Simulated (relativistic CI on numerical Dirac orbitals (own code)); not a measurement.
## One change at a time: Fl47+

Base calculation: Dirac-Coulomb-Breit CI, orbitals from a KLI potential per configuration, a model potential for QED, unscaled Slater integrals.

Configurations in the expansion (outside the closed core [Kr] 4d10): 4f14 5s2 5p5, 4f14 5s2 5p4 5d, 4f14 5s 5p6, 4f14 5s2 5p4 5f, 4f14 5s 5p5 5d, 4f14 5s2 5p4 5g, 4f14 5s 5p5 5f, 4f14 5s2 5p3 5d 5f, 4f14 5s 5p5 5g, 4f14 5s2 5p4 6s, 4f13 5s2 5p6, 4f14 5s 5p4 5d2, 4f14 5p6 5d, 4f14 5s2 5p4 6p, 4f14 5p6 5f, 4f14 5s2 5p3 5f 6s, 4f14 5s 5p4 5d 6s, 4f14 5s2 5p4 6d, 4f14 5p6 6s, 4f14 5s 5p5 6s, 4f13 5s2 5p5 5d, 4f14 5s2 5p3 5f 5g, 4f14 5s 5p4 5d 5g, 4f14 5p6 5g, 4f14 5p5 5d2, 4f14 5p4 5d3, 4f14 5p4 5d2 5f, 4f14 5p4 5d2 5g, 4f14 5s2 5p3 5d 6s, 4f14 5s2 5p2 5d2 6s, 4f14 5s2 5p2 5d 5f 6s, 4f14 5s 5p3 5d2 6s, 4f14 5s2 5p2 5d 5g 6s, 4f14 5s 5p3 5d 5f 6s, 4f14 5s2 5p3 6s2, 4f14 5s2 5p2 5d 6s2, 4f14 5s2 5p2 5f 6s2, 4f14 5s 5p3 5d 6s2, 4f14 5s2 5p2 5g 6s2, 4f14 5s 5p3 5f 6s2. Double excitations out of closed p, d and f shells are left out; levels of such configurations are missing from the list, as are those of other unlisted configurations, and high levels can miss mixing partners. These lack a partner that the ground configuration has and come out too high: 4f14 5s2 5p4 6s, 4f13 5s2 5p6, 4f14 5s2 5p4 6p, 4f14 5s2 5p4 6d, 4f13 5s2 5p5 5d.

Variants: (1) valence Slater integrals scaled by 0.9; (2) QED terms removed. Shifts of the energy above 4f14 5s2 5p5 2P°_3/2, in eV, for the lowest level and the first level of each name with at least 55 % of one term (blank where a level changes its place among those of its configuration and J or its character, or is not in the variant):

| Level | Base | Δ(1) | Δ(2) |
| --- | --- | --- | --- |
| 4f14 5s2 5p5 2P°_3/2 | 0.000 | 0.000 | 0.000 |
| 4f14 5s2 5p4 5d 2D_3/2 | 181.814 | -0.308 | +0.583 |
| 4f14 5s2 5p4 5d 4F_9/2 | 218.428 | +0.800 | +0.501 |
| 4f14 5s2 5p4 5d 2P_1/2 | 222.800 | +0.461 | +0.509 |
| 4f14 5s2 5p4 5d 2D_5/2 | 230.526 | -0.367 | +0.502 |
| 4f14 5s2 5p5 2P°_1/2 | 297.287 | +0.199 | +0.077 |
| 4f14 5s 5p6 2S_1/2 | 419.104 | +1.410 | +1.782 |
| 4f14 5s2 5p4 5f 4D°_1/2 | 446.581 | +0.144 | +0.580 |
| 4f14 5s2 5p4 5f 4G°_11/2 | 458.270 | +0.255 | +0.527 |
| 4f14 5s2 5p4 5d 4D_1/2 | 461.717 | +1.583 | +0.678 |
| 4f14 5s2 5p4 5f 2F°_7/2 | 466.018 | -0.583 | +0.533 |
| 4f14 5s2 5p4 5d 2G_7/2 | 470.167 | +0.745 | +0.673 |
| 4f14 5s2 5p4 5d 2G_9/2 | 517.479 | +0.840 | +0.591 |
| 4f14 5s2 5p4 6s 4P_5/2 | 554.019 | +0.549 | -0.687 |

At this charge energies of transitions that change n are usually good to better than 1 %, and those within a shell (Δn = 0) to a few per cent.

Ionisation energy from the two ground configurations alone: base 2024.5 eV; QED terms removed 2024.98 eV.

LS names give the leading component of a level, which can be under half, so a name can repeat, a term be missing and a line seem to break the LS rules.

Time and hardware: 3 timed runs behind this took 11 to 12 s of wall time each, on one thread of Arm Neoverse V2. The hosts were shared with other jobs, which can slow a run.
